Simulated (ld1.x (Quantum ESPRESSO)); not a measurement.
# Building the PAW potential for francium (Fr) (PBE, scalar-relativistic).

| Property | Result |
| --- | --- |
| Element | Fr |
| Generator | ld1.x (Quantum ESPRESSO) 7.5 |
| Type | PAW |
| Functional | PBE |
| Relativity | scalar-relativistic |
| Frozen core | [Rn] |
| Valence charge | 1 |
| Reference configuration | 7s1 7p0 |
| Partial waves | 7s (bound): rcut 1.45, rcutus 1.80 bohr; 7s channel at 4.35 Ry: rcut 1.45, rcutus 1.80 bohr; 7p (bound, empty): rcut 2.25, rcutus 2.50 bohr; 7p channel at 3.55 Ry: rcut 2.25, rcutus 2.50 bohr; 6d channel at 0.1 Ry: rcut 1.70, rcutus 2.25 bohr; 6d channel at 2.45 Ry: rcut 1.70, rcutus 2.25 bohr; 5f channel at -0.1 Ry: rcut 1.75, rcutus 2.25 bohr; 5f channel at 1.3 Ry: rcut 1.75, rcutus 2.25 bohr |
| Local potential | all-electron potential smoothed inside 1.45 bohr (lloc = -2) |
| Core correction | Bessel-smoothed model core inside 1.55 bohr |
| Augmentation charge | PSQ, radius 1.55 bohr |

All-electron outer shells of the reference configuration (PBE, scalar-relativistic, ld1.x):

| shell | level (eV) | outermost node (bohr) | outermost maximum (bohr) |
| --- | --- | --- | --- |
| 6p | -12.21 | 1.01 | 1.93 |
| 7s | -2.17 | 2.12 | 4.58 |
| 7p | -0.61 | 2.81 | 7.00 |

(1) Estimate the cutoffs (Ry, on a coarse ladder) from which the occupation-weighted sum of valence levels, in a spherical-Bessel basis at the reference potential, stays within 10 and 1 mRy of its value at 400 Ry.

(2) What does a ghost test show?

(3) Is the overlap operator S = 1 + Σ q|β⟩⟨β| positive definite (Bessel basis up to 400 Ry)?

Results:

(1) 6 Ry and 12 Ry.

(2) Ghost states, extra bound levels that the all-electron valence spectrum of the same l lacks: s at -28.5 eV, p at -12.2 eV. A true bound ghost makes a file unfit for plane-wave use.

(3) Yes: its lowest eigenvalue is 0.47 (p channel).

Test run stopped at test 2 of 2 (negative rho), 1 before it not solved. Not counted: 7s0.5 7p0 (solver errors, printed error +1.9 eV).

The calculation behind this took 2.3 s (wall time) on one thread (processor not recorded).
